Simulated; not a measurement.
Total energies of ZnMe(SeMe) (C₂H₆SeZn) from the program at PBE-D4/def2-TZVP, gas phase (1 Eh = 27.2114 eV = 2625.5 kJ/mol). The reference geometry is relaxed at PBE-D4/def2-SVP.

| state | geometry | energy (Eh) |
| --- | --- | --- |
| charge 0 singlet | reference | -4260.09534 |
| charge 1 doublet | reference | -4259.79004 |
| free Zn atom (singlet) | – | -1779.12986 |
| free C atom (triplet) | – | -37.79597 |
| free H atom (doublet) | – | -0.49962 |
| free Se atom (triplet) | – | -2401.12489 |

Q: Work out the vertical ionisation energy to the doublet.

A: E(charge 1 doublet) − E(charge 0 singlet) = -4259.79004 − (-4260.09534) = 0.30530 Eh = 8.31 eV. For comparison, −ε of the highest occupied level is 5.19 eV at this level, 3.12 eV less.

Q: What is the binding energy per atom against free atoms?

A: Atoms: 1 × (-1779.12986) + 2 × (-37.79597) + 6 × (-0.49962) + 1 × (-2401.12489) = -4258.84441 Eh. Binding: -4258.84441 − (-4260.09534) = 1.25093 Eh = 34.04 eV, or 3.40 eV for each of 10 atoms (no zero-point energy, no counterpoise term).

At PBE-D4/def2-TZVP the gap within one spin of the charge 1 doublet nearly closes, so an electron or hole may be smeared out by delocalisation error.

Cost: of two timed runs behind this (PBE-D4/def2-TZVP single point; inputs of 10 atoms), the shorter took 2.4 s of wall time and the longer 10 s, on 4 threads of Intel Xeon Platinum 8259CL. Launch command: `dft run in.yaml --threads 4 --pin off --events-out ev --progress --plain --max-ram 3916MiB`. The hosts were shared, and the program was a development build.
